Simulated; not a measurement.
Results of a calculation; reference values are marked as such.
Question: The mean radii <r> (bohr) of the occupied orbitals of an atom or ion are listed with their occupations. Level of theory: scalar-relativistic Kohn-Sham, PBEsol, spin-unpolarised, spherical densities, point nucleus (a radial shooting solver on a logarithmic mesh with Libxc functionals).

| orbital | occ. | <r> |
|---|---|---|
| 1s | 2 | 0.01386 |
| 2s | 2 | 0.05823 |
| 2p | 6 | 0.05413 |
| 3s | 2 | 0.1502 |
| 3p | 6 | 0.1543 |
| 3d | 10 | 0.1403 |
| 4s | 2 | 0.3259 |
| 4p | 6 | 0.3507 |
| 4d | 10 | 0.3643 |
| 4f | 14 | 0.3622 |
| 5s | 2 | 0.6814 |
| 5p | 6 | 0.7671 |
| 5d | 10 | 0.9034 |
| 6s | 2 | 1.488 |
| 6p | 6 | 1.805 |
| 5f | 1 | 1.439 |
| 6d | 1 | 2.634 |
| 7s | 1 | 3.431 |

Name the element and its charge.

Answer: Z = 91, protactinium, charge +2: Pa2+ in [Rn] 5f1 6d1 7s1. The 1s radius gives Z: for a bare nucleus <r> = (2 gamma + 1)/(2Z) with gamma = sqrt(1 - (Z/c)^2), 0.01371 bohr for Z = 91, and screening makes it slightly larger (0.01386 here). The occupations add up to 89, and the charge is Z minus that.

Run time: the calculation behind this needed 0.22 s on one thread (processor not recorded).
